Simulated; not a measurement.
System: HAlO, charge 0, singlet. Linear H–Al=O (SMILES [O]=[AlH]), not its isomer Al–O–H.
wB97X-D3(BJ)/def2-SVP geometry:
```xyz
3

O      0.0000     0.0000    -1.0873
Al     0.0000     0.0000     0.5096
H      0.0000     0.0000     2.0734
```
Charge 0, spin multiplicity 1.

Hartree-Fock and MP2 correlation energies in hartree. Radicals and triplets start from unrestricted determinants; spin-orbit coupling is neglected. Cores are frozen in correlated methods. No relativity. The T1 diagnostic of HAlO ([O]=[AlH], singlet) reaches 0.031 in the sets run.

```
basis        X       E(HF)  E(corr, MP2)
-----------  -  ----------  ------------
cc-pV(T+d)Z  3  -317.36411      -0.32998
cc-pV(Q+d)Z  4  -317.37303      -0.35413
cc-pV(5+d)Z  5  -317.37527      withheld
```

Problem. Fit E(corr) = E∞ + A/X³ to X = 3 and 4, predict X = 5, and compare with the run.

Solution. A = (-0.32998 - (-0.35413))/(1/27 - 1/64) = 1.1279; E∞ = -0.35413 - A/64 = -0.37175; at X = 5, E∞ + A/125 = -0.36273. The run gave -0.36466, 1.93 mEh below the prediction. The same form on X = 4 and 5 gives E∞ = -0.37571, 3.95 mEh below the first estimate.
